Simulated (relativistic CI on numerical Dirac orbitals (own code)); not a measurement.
Energy levels of Bk LVII

Method of calculation: Dirac-Coulomb-Breit CI, KLI orbitals optimised for each configuration, model QED, unscaled Slater integrals (own radial code, finite nucleus).

CI space (outside the closed core [Ar] 3d10): 4s²4p⁶4d⁵, 4s²4p⁶4d⁴4f, 4s²4p⁵4d⁶, 4s²4p⁵4d⁵4f, 4s4p⁶4d⁶, 4s4p⁶4d⁵4f, 4s²4p⁶4d⁴5s, 4s²4p⁶4d³4f5s, 4s²4p⁶4d⁴5p, 4s²4p⁶4d⁴5d, 4s²4p⁵4d⁵5s, 4p⁶4d⁶4f, 4s²4p⁶4d⁴5f, 4s²4p⁶4d³5s5p, 4s4p⁶4d⁴4f5s, 4s²4p⁶4d⁴5g, 4s²4p⁶4d⁴6s, 4p⁶4d⁷, 4p⁵4d⁸, 4p⁵4d⁷4f, 4s²4p⁶4d³5s², 4s²4p⁶4d²4f5s², 4s²4p⁵4d³4f5s², 4s4p⁶4d³4f5s². Double excitations out of closed p, d and f shells are left out; levels of such configurations are missing from the list, as are those of other unlisted configurations, and high levels can miss mixing partners. These lack a partner that the ground configuration has and come out too high: 4s²4p⁵4d⁵5s.

The lowest level is 4s²4p⁶4d⁵ ²D5/2, with 27 % of that term; Hund's rules for 4s²4p⁶4d⁵ give ⁶S with J = 5/2, of which the calculation keeps J, while another term leads.

```csv
No.,Configuration,Term,J,E (eV),%,Landé g,Lifetime (s)
1,4s²4p⁶4d⁵,²D,5/2,0.000,27,1.235,
2,4s²4p⁶4d⁵,⁶S,5/2,66.802,30,1.321,2.15e-07
3,4s²4p⁶4d⁵,⁴G,7/2,73.605,30,1.168,4.83e-07
4,4s²4p⁶4d⁵,²H,11/2,74.548,46,1.091,
5,4s²4p⁶4d⁵,⁴D,3/2,74.962,38,1.122,2.32e-07
6,4s²4p⁶4d⁵,²G,9/2,77.893,36,1.128,3.55e-04
7,4s²4p⁶4d⁵,²D,5/2,80.606,39,1.121,1.64e-05
8,4s²4p⁶4d⁵,²F,7/2,82.767,40,1.058,1.08e-05
9,4s²4p⁶4d⁵,²S,1/2,83.468,36,1.715,7.07e-05
10,4s²4p⁶4d⁵,²D,3/2,95.131,66,0.803,3.04e-06
11,4s²4p⁶4d⁵,⁶S,5/2,139.792,39,1.340,1.14e-07
12,4s²4p⁶4d⁵,⁴D,7/2,145.227,52,1.209,1.96e-07
13,4s²4p⁶4d⁵,⁴G,11/2,145.552,51,1.094,2.93e-07
14,4s²4p⁶4d⁵,⁴G,9/2,146.761,65,1.143,2.93e-07
15,4s²4p⁶4d⁵,²I,13/2,148.878,99,1.068,1.50e-06
16,4s²4p⁶4d⁵,⁴D,1/2,149.768,79,0.415,1.56e-07
17,4s²4p⁶4d⁵,²F,5/2,151.348,42,1.017,2.13e-07
18,4s²4p⁶4d⁵,⁴P,3/2,151.479,54,1.159,1.21e-07
19,4s²4p⁶4d⁵,²H,9/2,155.155,52,1.103,1.92e-07
20,4s²4p⁶4d⁵,²G,7/2,156.125,61,0.984,6.04e-07
21,4s²4p⁶4d⁵,²D,3/2,157.315,81,0.866,4.60e-07
22,4s²4p⁶4d⁵,⁴F,5/2,157.732,66,1.052,1.75e-07
23,4s²4p⁶4d⁵,⁴P,1/2,161.845,50,1.741,2.53e-07
24,4s²4p⁶4d⁵,²G,7/2,162.043,49,1.028,3.62e-07
25,4s²4p⁶4d⁵,²G,9/2,166.939,81,1.102,6.77e-07
26,4s²4p⁶4d⁵,²P,3/2,175.752,74,1.179,6.55e-07
27,4s²4p⁶4d⁵,²D,5/2,179.065,82,1.177,4.08e-07
28,4s²4p⁶4d⁵,⁴P,5/2,220.210,33,1.262,7.90e-08
29,4s²4p⁶4d⁵,²F,7/2,226.014,28,1.181,1.14e-07
30,4s²4p⁶4d⁵,²H,11/2,227.050,53,1.075,1.49e-07
31,4s²4p⁶4d⁵,⁴D,3/2,227.905,33,1.028,9.20e-08
32,4s²4p⁶4d⁵,²G,9/2,230.943,48,1.118,1.60e-07
33,4s²4p⁶4d⁵,²D,5/2,233.948,55,1.109,1.48e-07
34,4s²4p⁶4d⁵,²G,7/2,235.830,47,1.025,1.58e-07
35,4s²4p⁶4d⁵,²S,1/2,239.373,39,1.430,1.57e-07
36,4s²4p⁶4d⁵,²D,3/2,250.438,73,0.845,1.30e-07
37,4d⁴(3P)4f,⁴G°,5/2,298.364,29,0.837,2.71e-10
38,4s²4p⁶4d⁵,²D,5/2,305.928,35,1.166,7.04e-08
39,4s²4p⁵4d⁶,⁴D°,7/2,323.176,13,1.199,5.46e-11
40,4p⁵4d⁶(3F),⁴G°,11/2,326.721,43,1.263,5.21e-11
41,4p⁵4d⁶(1D),²D°,5/2,331.355,31,1.244,4.84e-11
42,4p⁵4d⁶(3F),⁴F°,9/2,333.918,39,1.244,4.82e-11
43,4p⁵4d⁶(3P),⁴D°,7/2,338.888,26,1.219,4.73e-12
44,4p⁵4d⁶(1D),²P°,1/2,339.838,41,1.127,5.13e-11
45,4p⁵4d⁶(3F),⁴D°,7/2,347.258,26,1.192,3.62e-12
46,4p⁵4d⁶(3F),²D°,5/2,347.532,17,1.174,2.12e-12
47,4p⁵4d⁶(1S),²P°,3/2,349.505,18,1.398,2.60e-12
48,4p⁵4d⁶(1S),²P°,3/2,352.814,36,1.322,3.85e-11
49,4d⁴(5D)4f,⁶H°,5/2,366.466,24,0.917,3.26e-11
50,4d⁴(5D)4f,⁶H°,7/2,368.169,26,0.939,1.42e-10
51,4d⁴(3P)4f,⁴F°,3/2,368.692,38,0.608,2.41e-10
52,4d⁴(1G)4f,²I°,11/2,369.645,28,0.949,2.27e-10
53,4d⁴(3F)4f,⁴I°,9/2,371.735,25,0.931,1.94e-10
54,4d⁴(1D)4f,²G°,7/2,374.709,22,1.009,9.50e-11
55,4d⁴(1D)4f,²F°,5/2,375.149,28,0.970,3.28e-10
56,4d⁴(1G)4f,²K°,13/2,375.593,27,0.986,1.43e-08
57,4d⁴(1G)4f,²H°,9/2,375.606,26,1.037,3.08e-10
58,4d⁴(1D)4f,²D°,3/2,377.738,22,1.090,7.08e-11
59,4d⁴(3D)4f,⁴P°,1/2,379.277,28,1.609,7.11e-10
60,4d⁴(3G)4f,⁴H°,7/2,381.435,25,0.946,7.68e-11
61,4d⁴(1D)4f,²H°,9/2,383.986,21,1.045,2.50e-10
62,4d⁴(3F)4f,⁴G°,5/2,385.859,26,0.917,2.07e-10
63,4s²4p⁶4d⁴4f,²I°,11/2,387.062,21,1.027,6.18e-10
64,4d⁴(3F)4f,⁴F°,3/2,387.812,32,0.779,7.18e-10
65,4d⁴(3F)4f,⁴D°,1/2,388.022,44,0.164,3.25e-10
66,4d⁴(3P)4f,⁴G°,9/2,390.274,21,1.250,1.87e-10
67,4d⁴(3P)4f,²D°,5/2,391.962,13,1.227,7.78e-11
68,4d⁴(3P)4f,²G°,7/2,393.630,14,1.182,3.31e-11
69,4d⁴(3F)4f,⁴D°,7/2,396.557,19,1.261,1.89e-11
70,4p⁵4d⁶(5D),⁶F°,11/2,396.924,38,1.230,6.10e-11
```

Energies count from the lowest computed level; ° marks odd parity; lifetimes are radiative, by E1, M1, E2, M2, E3 decay to levels of this space only; some are left blank where a channel outside the calculation adds to the decay or the decay crosses a small, uncertain gap. Percentages are summed over parent terms; the parents shown are those of the largest component, closed shells are left out there.

The mean weight of the leading LS term, summed over parents, in these 70 levels is 40 %, and that of the leading jj configuration (from the same eigenvectors) 93 %, so jj coupling describes them better and the LS labels are nominal.

At this charge energies of transitions that change n are usually good to better than 1 %, and those within a shell (Δn = 0) to a few per cent.

LS names give the leading component of a level, which can be under half, so a name can repeat, a term be missing and a line seem to break the LS rules.

Cost: the run behind this needed 24 s of wall time on one thread of Arm Neoverse N1. The host was shared, so the time is rough.
